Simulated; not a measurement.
# Nudged elastic band run: C3H5BO

The input (input.yaml):

```yaml
crystal:
  periodic: [false, false, false]
  atoms:
    - { symbol: O, position_ang: [-1.383231, -1.735829, 0.226091] }
    - { symbol: C, position_ang: [-0.178345, -1.264586, -0.373813] }
    - { symbol: B, position_ang: [0.273254, 0.18321, 0.004783] }
    - { symbol: C, position_ang: [0.047495, 1.524761, 0.621929] }
    - { symbol: C, position_ang: [1.227832, 1.329415, -0.026679] }
    - { symbol: H, position_ang: [-2.009229, -0.990182, 0.211968] }
    - { symbol: H, position_ang: [0.630671, -1.975249, -0.088827] }
    - { symbol: H, position_ang: [-0.206768, -1.331034, -1.495963] }
    - { symbol: H, position_ang: [-0.467369, 2.321482, 1.180893] }
    - { symbol: H, position_ang: [2.14869, 1.887013, -0.257381] }
basis:
  gaussian: { orbitals: def2-SVP }
hamiltonian:
  xc: pbe
neb:
  order_check: false
  images: 7
  f_tol: 0.05
  max_iterations: 60
  final_atoms:
    - { symbol: O, position_ang: [-1.19172285, -1.60259829, -0.0077563] }
    - { symbol: C, position_ang: [0.14411678, -1.11464436, -0.79669213] }
    - { symbol: B, position_ang: [0.44832117, 0.22655262, -0.34078362] }
    - { symbol: C, position_ang: [0.1124473, 1.33933615, 0.69000996] }
    - { symbol: C, position_ang: [1.13349781, 1.56846352, -0.15072384] }
    - { symbol: H, position_ang: [-1.35942359, -0.73492204, 0.45207422] }
    - { symbol: H, position_ang: [-0.86375277, -2.19797948, 0.69937402] }
    - { symbol: H, position_ang: [0.17619461, -1.73759539, -1.69517424] }
    - { symbol: H, position_ang: [-0.39675155, 1.85584606, 1.51995839] }
    - { symbol: H, position_ang: [1.8800731, 2.34654221, -0.36728545] }
  initial_path:
    images:
      - { positions_ang: [[-1.383231, -1.735829, 0.226091], [-0.178345, -1.264586, -0.373813], [0.273254, 0.18321, 0.004783], [0.047495, 1.524761, 0.621929], [1.227832, 1.329415, -0.026679], [-2.009229, -0.990182, 0.211968], [0.630671, -1.975249, -0.088827], [-0.206768, -1.331034, -1.495963], [-0.467369, 2.321482, 1.180893], [2.14869, 1.887013, -0.257381]] }
      - { positions_ang: [[-1.35034109, -1.69756843, 0.20624134], [-0.13871567, -1.25728211, -0.3607872], [0.27927022, 0.20859399, 0.00055496], [0.11609933, 1.5212749, 0.68198707], [1.1948878, 1.38055577, -0.08913586], [-1.99229457, -1.0414873, 0.0217582], [0.42829024, -1.99577785, 0.09169129], [-0.12838722, -1.34684387, -1.47774871], [-0.38915856, 2.24057195, 1.33309047], [2.06334952, 1.93696395, -0.40465056]] }
      - { positions_ang: [[-1.31745117, -1.65930785, 0.18639168], [-0.09908634, -1.24997823, -0.34776139], [0.28528645, 0.23397798, -0.00367308], [0.18470365, 1.5177888, 0.74204514], [1.1619436, 1.43169655, -0.15159271], [-1.97536014, -1.0927926, -0.16845161], [0.22590949, -2.01630671, 0.27220959], [-0.05000645, -1.36265373, -1.45953442], [-0.31094812, 2.15966189, 1.48528793], [1.97800904, 1.9869149, -0.55192013]] }
      - { positions_ang: [[-1.28456126, -1.62104728, 0.16654202], [-0.05945701, -1.24267434, -0.33473559], [0.29130267, 0.25936197, -0.00790112], [0.25330798, 1.5143027, 0.80210322], [1.1289994, 1.48283732, -0.21404957], [-1.95842571, -1.1440979, -0.35866141], [0.02352873, -2.03683556, 0.45272788], [0.02837433, -1.3784636, -1.44132013], [-0.23273768, 2.07875184, 1.6374854], [1.89266856, 2.03686585, -0.69918969]] }
      - { positions_ang: [[-1.25167135, -1.5827867, 0.14669236], [-0.01982769, -1.23537046, -0.32170979], [0.29731889, 0.28474596, -0.01212916], [0.32191231, 1.51081659, 0.86216129], [1.09605519, 1.53397809, -0.27650642], [-1.94149128, -1.1954032, -0.54887122], [-0.17885203, -2.05736441, 0.63324618], [0.10675511, -1.39427347, -1.42310584], [-0.15452724, 1.99784179, 1.78968286], [1.80732808, 2.08681679, -0.84645926]] }
      - { positions_ang: [[-1.23668422, -1.5877396, 0.10808019], [0.02115843, -1.20518893, -0.44045537], [0.33506946, 0.27019763, -0.09429277], [0.26954605, 1.46794648, 0.81912346], [1.10541585, 1.54259945, -0.24506078], [-1.79597436, -1.08028291, -0.29863486], [-0.35007721, -2.09251818, 0.64977814], [0.12411498, -1.48010395, -1.49112294], [-0.21508332, 1.96234286, 1.72225174], [1.82551433, 2.15174815, -0.72666581]] }
      - { positions_ang: [[-1.2216971, -1.5926925, 0.06946803], [0.06214454, -1.17500741, -0.55920096], [0.37282003, 0.25564929, -0.17645639], [0.2171798, 1.42507637, 0.77608562], [1.1147765, 1.55122081, -0.21361513], [-1.65045744, -0.96516262, -0.0483985], [-0.5213024, -2.12767195, 0.6663101], [0.14147486, -1.56593443, -1.55914004], [-0.2756394, 1.92684392, 1.65482062], [1.84370059, 2.2166795, -0.60687235]] }
      - { positions_ang: [[-1.20670997, -1.59764539, 0.03085587], [0.10313066, -1.14482589, -0.67794654], [0.4105706, 0.24110095, -0.25862], [0.16481355, 1.38220626, 0.73304779], [1.12413715, 1.55984217, -0.18216949], [-1.50494051, -0.85004233, 0.20183786], [-0.69252758, -2.16282572, 0.68284206], [0.15883473, -1.65176491, -1.62715714], [-0.33619547, 1.89134499, 1.58738951], [1.86188684, 2.28161086, -0.4870789]] }
      - { positions_ang: [[-1.19172285, -1.60259829, -0.0077563], [0.14411678, -1.11464436, -0.79669213], [0.44832117, 0.22655262, -0.34078362], [0.1124473, 1.33933615, 0.69000996], [1.13349781, 1.56846352, -0.15072384], [-1.35942359, -0.73492204, 0.45207422], [-0.86375277, -2.19797948, 0.69937402], [0.17619461, -1.73759539, -1.69517424], [-0.39675155, 1.85584606, 1.51995839], [1.8800731, 2.34654221, -0.36728545]] }
```

Command:

```bash
$ dft run input.yaml --threads 2 --pin off --max-ram 3072MiB --backend cpu --events-out ev --progress --plain --runs-dir out
```

Output, in part (warnings, iteration lines, the closing report on the highest movable image, with atoms numbered from 0):

```
NEB end point (image 0): max|allowed force component| = 2.217e-3 eV/Å (the criterion of neb.relax_end_points is 1.000e-2)
NEB end point (image 8): max|allowed force component| = 1.470e-2 eV/Å (the criterion of neb.relax_end_points is 1.000e-2)
NEB iter   1: max|band force component| = 1.943e1 eV/Å  barrier→ = 5.7212 eV  barrier← = 3.0403 eV  Δτ_max = 0.2000 Å  (265 SCF iters)
NEB iter   2: max|band force component| = 4.948e0 eV/Å  barrier→ = 3.6227 eV  barrier← = 0.9419 eV  Δτ_max = 0.2000 Å  (228 SCF iters)
NEB iter   3: max|band force component| = 2.189e0 eV/Å  barrier→ = 3.2685 eV  barrier← = 0.5876 eV  Δτ_max = 0.2000 Å  (223 SCF iters)
NEB iter   4: max|band force component| = 1.477e0 eV/Å  barrier→ = 2.8969 eV  barrier← = 0.2160 eV  Δτ_max = 0.2000 Å  (227 SCF iters)
NEB iter   5: max|band force component| = 1.580e0 eV/Å  barrier→ = 2.8416 eV  barrier← = 0.1607 eV  Δτ_max = 0.1889 Å  (233 SCF iters)
NEB iter   6: max|band force component| = 1.030e0 eV/Å  barrier→ = 2.8647 eV  barrier← = 0.1839 eV  Δτ_max = 0.1917 Å  (221 SCF iters)
NEB iter   7: max|band force component| = 5.193e-1 eV/Å  barrier→ = 2.7853 eV  barrier← = 0.1045 eV  Δτ_max = 0.1952 Å  (226 SCF iters)
NEB iter   8: max|band force component| = 4.426e-1 eV/Å  barrier→ = 2.7856 eV  barrier← = 0.1048 eV  CI = image 6  Δτ_max = 0.1977 Å  (224 SCF iters)
NEB iter   9: max|band force component| = 5.214e-1 eV/Å  barrier→ = 2.8668 eV  barrier← = 0.1859 eV  CI = image 6  Δτ_max = 0.0998 Å  (225 SCF iters)
NEB iter  10: max|band force component| = 5.497e-1 eV/Å  barrier→ = 2.8623 eV  barrier← = 0.1814 eV  CI = image 6  Δτ_max = 0.0501 Å  (211 SCF iters)
NEB iter  11: max|band force component| = 2.535e-1 eV/Å  barrier→ = 2.8481 eV  barrier← = 0.1673 eV  CI = image 6  Δτ_max = 0.0996 Å  (219 SCF iters)
NEB iter  12: max|band force component| = 1.454e-1 eV/Å  barrier→ = 2.8399 eV  barrier← = 0.1591 eV  CI = image 6  Δτ_max = 0.0564 Å  (209 SCF iters)
NEB iter  13: max|band force component| = 1.245e-1 eV/Å  barrier→ = 2.8370 eV  barrier← = 0.1562 eV  CI = image 6  Δτ_max = 0.0341 Å  (215 SCF iters)
NEB iter  14: max|band force component| = 2.034e-1 eV/Å  barrier→ = 2.8358 eV  barrier← = 0.1550 eV  CI = image 6  Δτ_max = 0.0146 Å  (224 SCF iters)
NEB iter  15: max|band force component| = 5.032e-2 eV/Å  barrier→ = 2.8353 eV  barrier← = 0.1545 eV  CI = image 6  Δτ_max = 0.0166 Å  (222 SCF iters)
NEB iter  16: max|band force component| = 2.277e-2 eV/Å  barrier→ = 2.8352 eV  barrier← = 0.1543 eV  CI = image 6  Δτ_max = 0.0000 Å  (421 SCF iters)
Total energy: -5899.06679305 eV, -216.7867061134 hartree
Atom 0 at    -1.360825    -1.757132     0.042143 Å, force     0.014953    -0.016890    -0.009790 eV/Å
Atom 1 at     0.137307    -1.120846    -0.718941 Å, force    -0.010168    -0.012921     0.017396 eV/Å
Atom 2 at     0.367195     0.245725    -0.258584 Å, force     0.000530     0.020160     0.004351 eV/Å
Atom 3 at     0.101901     1.430158     0.670249 Å, force     0.015861     0.007482    -0.003733 eV/Å
Atom 4 at     1.186905     1.515699    -0.113261 Å, force    -0.002300     0.000262     0.001855 eV/Å
Atom 5 at    -1.624415    -0.946580     0.533089 Å, force    -0.004776     0.006333     0.011514 eV/Å
Atom 6 at    -0.419050    -1.984248     0.439768 Å, force    -0.013492     0.006284    -0.004400 eV/Å
Atom 7 at     0.103284    -1.642134    -1.681728 Å, force     0.006334     0.002826    -0.011017 eV/Å
Atom 8 at    -0.433054     2.017327     1.432666 Å, force    -0.008351    -0.008923     0.000618 eV/Å
Atom 9 at     2.023752     2.191032    -0.342401 Å, force     0.001410    -0.004613    -0.006793 eV/Å
Dipole moment:    -0.216690     0.115989     0.286184 e Å
```

The run converged. The profile has 2 maxima (images 1, 6) with wells between them (image 2): this band takes more than one step, which may be the mechanism or a detour left from its start path. Neighbouring images differ by up to 1.6 eV, so the band resolves the path poorly. A vibrational analysis at the climbing image gives one clearly imaginary mode, 726i cm⁻¹: a first-order saddle point. The orbitals stay closed-shell, which can raise the energy where a bond breaks towards radicals; this wasn't checked here.

Final band (atoms are numbered from 1 in the order of the input):

| image | path coordinate (Å) | energy (eV) | C2–H7 (Å) | O1–H7 (Å) |
| --- | --- | --- | --- | --- |
| 0 | 0.00 | 0.00 | 1.11 | 2.05 |
| 1 | 0.44 | 0.02 | 1.12 | 2.09 |
| 2 | 0.87 | 0.00 | 1.12 | 2.13 |
| 3 | 1.31 | 0.02 | 1.12 | 2.12 |
| 4 | 1.74 | 0.43 | 1.10 | 1.87 |
| 5 | 2.18 | 2.01 | 1.18 | 1.45 |
| 6 | 2.62 | 2.84 | 1.55 | 1.05 |
| 7 | 3.06 | 2.72 | 1.97 | 0.98 |
| 8 | 3.50 | 2.68 | 2.10 | 0.98 |

The run took 2.4 min on 2 threads of Intel(R) Xeon(R) 6975P-C (Granite Rapids), with other jobs on the host, peak memory 0.14 GiB.
